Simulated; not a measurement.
Reaction (isomerisation): `OC(F)=C=N[SiH3]` → `C[SiH](F)N=C=O`

Program: an electronic-structure code. Geometries: PBE0-D4/def2-TZVP. ΔE: electronic, gas phase. CBS: MP2 limit from def2 TZ/QZ plus the TZ coupled-cluster correction, frozen cores. Functionals use def2-TZVPP. One conformer a species, not always the lowest.

CCSD(T)/CBS gives -536.0 kJ/mol.

Q: Another level gave -521.6 kJ/mol. Which?
A. B2PLYP/def2-TZVPP
B. CCSD/def2-TZVPP
C. PBE0/def2-TZVPP
D. ωB97M-V/def2-TZVPP

A: C. PBE0 -521.6, B2PLYP -539.0, ωB97M-V -529.3, CCSD/def2-TZVPP -534.2 kJ/mol.

Largest T1 diagnostic among the species: 0.014.

From PBE to PBE0 (25 % exact exchange), in def2-TZVPP and without D4, ΔE moves by −16.9 kJ/mol.

CCSD(T)/CBS has its own doubt, a few kJ/mol and more with outer-core shells, so smaller differences from it don't rank the levels.

Wall-clock times of runs on species here: CCSD(T)/def2-TZVPP single point (2 runs), 3 to 3.1 min each. They ran on 4 threads of Arm Neoverse V2. Shared hosts; development build.
